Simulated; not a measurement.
A set of 12 reactions (group exchange), with CCSD(T)/CBS values in kJ/mol:

```
                                                                                       reaction      ΔE
                                        `N#Cc1cscn1` + `CCCCCCCCC` → `CCCCCCCCCC#N` + `c1cscn1`    -2.3
                                                     `[Br][SnH3]` + `CF` → `F[CH2][SnH3]` + HBr   144.4
                  `OC(S)S[SiH3]` + `CO[SiH](Cl)O[SiH3]` → `[SiH3]O[SiH](Cl)O[SiH3]` + `CSC(O)S`   -97.2
                                  `N[CH2][GeH2][SiH3]` + `BN=C` → `C=NB[SiH3]` + `N[CH2][GeH3]`    25.5
                                       `BC1(F)C=C1` + `O[SiH](F)F` → `B[Si](O)(F)F` + `FC1C=C1`    45.8
                 `[OH][SnH]([OH])[Br]` + `NC(F)(S)C=O` → `[OH][Sn]([OH])([F])[Br]` + `NC(S)C=O`  -106.0
`C[O][Ge]([CH3])([OH])[Cl]` + `N[SiH]1[SiH2]S1` → `C[Si@@H]1S[Si@@H]1N` + `C[O][GeH]([OH])[Cl]`     9.7
                `[AlH2][SiH]([SiH3])[SiH3]` + `COCN` → `N[SiH]([SiH3])[SiH3]` + `CO[CH2][AlH2]`   -32.5
                                                `C[Se][SiH2]S` + CH₃NH₂ → `C[Se]CN` + `[SiH3]S`    97.7
                        `C#[C][Ge]([Cl])([Cl])[Cl]` + CH₄ → `[CH3][Ge]([Cl])([Cl])[Cl]` + `C#C`     4.7
                                                   `ClBCCl` + `[AlH3]` → `[AlH2][BH]Cl` + `CCl`    30.3
                              `C[SiH2][AlH][O][SiH3]` + CH₄ → `[CH3][AlH][O][SiH3]` + `C[SiH3]`     2.6
```

Isolated molecules relaxed with PBE0-D4/def2-TZVP; ΔE leaves out vibrations. CCSD(T)/CBS is the MP2 limit (def2-TZVPP, def2-QZVPP) plus CCSD(T) − MP2 in def2-TZVPP, frozen cores. This one scheme is used for every species. DFT in def2-TZVPP. B3LYP here is the variant with VWN-RPA as its local correlation; programs differ in this. Elements past krypton have def2 core potentials. For Br, Ge, Se, Sn outer-core shells are correlated without core-valence functions, which leaves a few kJ/mol of doubt a bond. Scalar relativity is left out up to krypton. Each species was taken in one conformer, which may not be the lowest.

Task: Give the mean, mean absolute and largest difference (level minus CCSD(T)/CBS, kJ/mol) for: PBE-D4, r2SCAN-D4, B2PLYP, PBE, r2SCAN, B3LYP, HF/def2-TZVPP, MP2/def2-TZVPP, SCS-MP2/def2-TZVPP, CCSD/def2-TZVPP, MP2/def2-QZVPP, SCS-MP2/def2-QZVPP, HF/CBS(def2), CCSD/CBS(def2). (Estimate.)

Result: the program gave:
| level | mean | mean absolute | largest |
| --- | --- | --- | --- |
| PBE-D4 | 4.0 | 8.5 | 18.8 |
| r2SCAN-D4 | 3.1 | 4.7 | 16.0 |
| B2PLYP | 0.7 | 3.7 | 8.8 |
| PBE | 3.5 | 9.1 | 19.0 |
| r2SCAN | 3.0 | 4.8 | 16.0 |
| B3LYP | 0.6 | 4.8 | 12.4 |
| HF/def2-TZVPP | 0.7 | 6.4 | 25.7 |
| MP2/def2-TZVPP | 1.5 | 4.1 | 10.0 |
| SCS-MP2/def2-TZVPP | 0.7 | 4.1 | 10.3 |
| CCSD/def2-TZVPP | 0.3 | 2.8 | 7.9 |
| MP2/def2-QZVPP | 0.5 | 4.3 | 8.4 |
| SCS-MP2/def2-QZVPP | -0.4 | 4.2 | -8.3 |
| HF/CBS(def2) | -0.6 | 6.4 | 26.5 |
| CCSD/CBS(def2) | -0.8 | 1.6 | -3.3 |

The largest T1 diagnostic in the set is 0.017, for `C=NB[SiH3]` (customary mark 0.02).

CCSD(T)/CBS is a level of theory with its own doubt, and the functionals carry their triple-zeta basis error, so these figures describe this set and don't rank the functionals.

Wall-clock times of runs on species here (2 to 30 atoms): PBE-D4/def2-TZVPP single point (47 runs), 0.3 to 17 s each on 2 to 4 threads, plus one NVIDIA H100 GPU for 5 of the runs; PBE0-D4/def2-TZVPP single point (47 runs), 0.25 to 19 s each on 2 to 4 threads, plus one NVIDIA H100 GPU for 5 of the runs; CCSD(T)/def2-QZVPP single point (7 runs), 4.8 to 47 s each on 2 threads, plus one NVIDIA H100 GPU for one of the runs; MP2/def2-QZVPP single point (39 runs), 3.6 to 41 s each on 2 to 4 threads, plus one NVIDIA H100 GPU for 7 of the runs; CCSD(T)/def2-TZVPP single point (47 runs), 0.55 s to 11 min each on 2 to 4 threads, plus one NVIDIA H100 GPU for 8 of the runs; PBE0-D4/def2-TZVP vibrational analysis (31 runs), 1.7 s to 3.7 min each on 2 to 4 threads, plus one NVIDIA H100 GPU for 2 of the runs. They ran on various AMD EPYC, Arm Neoverse and Intel Xeon processors (where recorded). Some hosts and some GPUs were shared, so the times are rough. The program was a development build.
